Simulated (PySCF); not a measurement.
Species: C6H10O.
Atom-mapped SMILES: `[CH2:1]1[CH2:2][C@H:3]2[CH2:4][CH2:5][C@@H:6]1[O:7]2` (hydrogens: H8, H9 on C1; H10, H11 on C2; H12 on C3; H13, H14 on C4; H15, H16 on C5; H17 on C6)

The same species was optimised twice, with GFN2-xTB and with PBE0-D3(BJ)/def2-SVP (PySCF), and the same property calculations (PySCF, gas phase) were run on both structures.

| coordinate | GFN2-xTB | PBE0-D3(BJ)/def2-SVP | change |
| --- | --- | --- | --- |
| C1–C2 (Å) | 1.540 | 1.547 | +0.007 |
| C4–C5 (Å) | 1.540 | 1.547 | +0.007 |
| C6–O7 (Å) | 1.415 | 1.420 | +0.005 |
| C3–O7 (Å) | 1.415 | 1.420 | +0.005 |
| C3–C4 (Å) | 1.541 | 1.538 | -0.003 |
| C2–C3 (Å) | 1.541 | 1.538 | -0.003 |
| C5–C6 (Å) | 1.541 | 1.538 | -0.003 |
| C1–C6 (Å) | 1.541 | 1.538 | -0.003 |
| C1–C6–C5 (°) | 108.5 | 109.7 | +1.2 |
| C2–C3–C4 (°) | 108.5 | 109.7 | +1.2 |
| C5–C6–O7 (°) | 103.1 | 102.7 | -0.4 |
| C1–C6–O7 (°) | 103.1 | 102.7 | -0.4 |
| C2–C3–O7 (°) | 103.1 | 102.7 | -0.4 |
| C4–C3–O7 (°) | 103.1 | 102.7 | -0.4 |
| C3–C4–C5 (°) | 100.8 | 100.8 | 0.0 |
| C2–C1–C6 (°) | 100.8 | 100.8 | 0.0 |

Rotational constants: A = 3978, B = 3339, C = 2905 MHz (GFN2-xTB) against A = 3975, B = 3326, C = 2871 MHz (PBE0-D3(BJ)/def2-SVP). Point groups within 0.08 Å: C2v and C2v.

On the GFN2-xTB structure: lowest singlet, TDDFT (eV) 6.73 [B3LYP/def2-SVPD]; lowest triplet, Tamm–Dancoff (eV) 6.64 [B3LYP/def2-SVPD]; isotropic polarisability (au) 68.2 [B3LYP/def2-SVPD]; HOMO (eV) -7.26 [B3LYP/def2-SVPD]; LUMO (eV) 0.37 [B3LYP/def2-SVPD]; dipole (D) 1.65 [B3LYP/def2-SVPD]; HOMO (eV) -7.46 [PBE0/pcSseg-1]; LUMO (eV) 1.29 [PBE0/pcSseg-1]; dipole (D) 1.56 [PBE0/pcSseg-1]; GIAO shielding of C1/C2/C4/C5 (mean) (ppm) 153.5 [PBE0/pcSseg-1]; GIAO shielding of C3/C6 (mean) (ppm) 108.4 [PBE0/pcSseg-1]; GIAO shielding of O7 (ppm) 225.2 [PBE0/pcSseg-1].

**Question.** What do these properties become on the PBE0-D3(BJ)/def2-SVP structure?

**Answer.** 
```tsv
property	level	on GFN2-xTB	on PBE0-D3(BJ)/def2-SVP	change
lowest singlet, TDDFT (eV)	B3LYP/def2-SVPD	6.73	6.70	-0.03
lowest triplet, Tamm–Dancoff (eV)	B3LYP/def2-SVPD	6.64	6.61	-0.03
isotropic polarisability (au)	B3LYP/def2-SVPD	68.2	69.2	+1.0
HOMO (eV)	B3LYP/def2-SVPD	-7.26	-7.25	+0.01
LUMO (eV)	B3LYP/def2-SVPD	0.37	0.35	-0.02
dipole (D)	B3LYP/def2-SVPD	1.65	1.65	0.00
energy, GFN2-xTB geometry as zero (kcal/mol)	B3LYP/def2-SVPD	0.0	-0.8	-0.8
HOMO (eV)	PBE0/pcSseg-1	-7.46	-7.45	+0.01
LUMO (eV)	PBE0/pcSseg-1	1.29	1.26	-0.03
dipole (D)	PBE0/pcSseg-1	1.56	1.56	0.00
energy, GFN2-xTB geometry as zero (kcal/mol)	PBE0/pcSseg-1	0.0	-0.4	-0.4
GIAO shielding of C1/C2/C4/C5 (mean) (ppm)	PBE0/pcSseg-1	153.5	152.0	-1.5
GIAO shielding of C3/C6 (mean) (ppm)	PBE0/pcSseg-1	108.4	107.7	-0.7
GIAO shielding of O7 (ppm)	PBE0/pcSseg-1	225.2	218.9	-6.3
```

The heavy atoms differ by 0.010 Å rms after alignment. Among bonds between heavy atoms C1–C2 and C4–C5 change most and about equally (+0.007 Å). Changes are differences of the printed values. Neither structure is proved a minimum here.

Wall-clock times with 17 atoms in the input: PBE0/pcSseg-1 NMR shielding (2 runs), 16 to 20 s each; PBE0-D3(BJ)/def2-SVP geometry optimisation, 25 s; TDDFT B3LYP/def2-SVPD (2 runs), 34 to 98 s each. They ran on one thread (processor not recorded). This isn't a like-for-like benchmark.
